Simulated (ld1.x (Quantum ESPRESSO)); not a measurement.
Values are calculated unless marked as measured or tabulated.
# Hardness and transferability of assorted potentials

Generated with ld1.x 7.5 (TM, RRKJ, ultrasoft, PAW), atompaw 4.2 or ONCVPSP 4.0.1. The cutoff is in Ry: for ld1.x and atompaw files where the sum of valence levels is converged to 10 mRy in a Bessel basis, for ONCV files where the hardest occupied wave has 1 mHa per electron of residual kinetic energy. The error is the largest all-electron minus pseudo excitation energy over each file’s own test configurations (ionisations up to +4, promotions, holes and added fractions of an electron), all of which were solved. The labels leave out finer settings (local radius, basis sizes, second energies), which also bear on the numbers. Spin-polarised tests are not counted. The rows are a selection from randomly drawn settings: files with unsolved tests, undetermined cutoffs or missed reference levels are left out.

A true bound ghost makes a file unfit for plane-wave use even where its test errors are small: the radial tests pick states by their node count and pass the ghost by.

```csv
element,potential,cutoff (Ry),largest error (meV),bound ghosts
As,"RRKJ, PBE, scalar-relativistic, rc 1.40/1.60/1.40 (spd), local s, core correction yes, reference 4s2 4p2",35,-280,none
Tc,"ultrasoft, PBE, scalar-relativistic, rc 3.25/1.80/1.95 (spd), local smoothed, core correction yes, reference 4p6 4d5.5 5s1.5 5p0",30,-78,s
Rh,"RRKJ, PBE, scalar-relativistic, rc 1.85/1.70/1.45 (spd), local s, core correction no, reference 4p6 4d8 5s1 5p0",55,-735,none
Yb,"PAW, PBE, scalar-relativistic, rc 1.90/2.00/3.35/1.40 (spdf), local smoothed, core correction yes, reference 4f14 5s2 5p6 5d0 6s2 6p0",100,-93,none
Au,"TM semilocal, LDA (PZ), scalar-relativistic, rc 1.90/1.40/1.35 (spd), local s, core correction no, reference 5p6 5d10 6s1 6p0",90,-104,none
Po,"ultrasoft, PBE, scalar-relativistic, rc 1.85/1.35/1.05 (spd), local smoothed, core correction no, reference 5p6 5d10 6s2 6p4",100,+77,s
Es,"RRKJ, LDA (PZ), scalar-relativistic, rc 1.50/2.45/3.65 (spd), local s, core correction yes, reference 6s2 6p6 6d1 7s0 7p0",70,+397,none
```

(1) Fill in the row for Ta: TM, PBEsol, scalar-relativistic, rc 2.55/2.60/2.30/2.10 (spdf), local s, core correction yes, reference 5d3 6s2 6p0.

Results:

(1) cutoff 25 Ry, largest error -235 meV, bound ghosts: none.

Timing: 8 timed runs behind this took 1.1 to 4.1 s of wall time each (median 2.5 s), on one thread (processor not recorded).
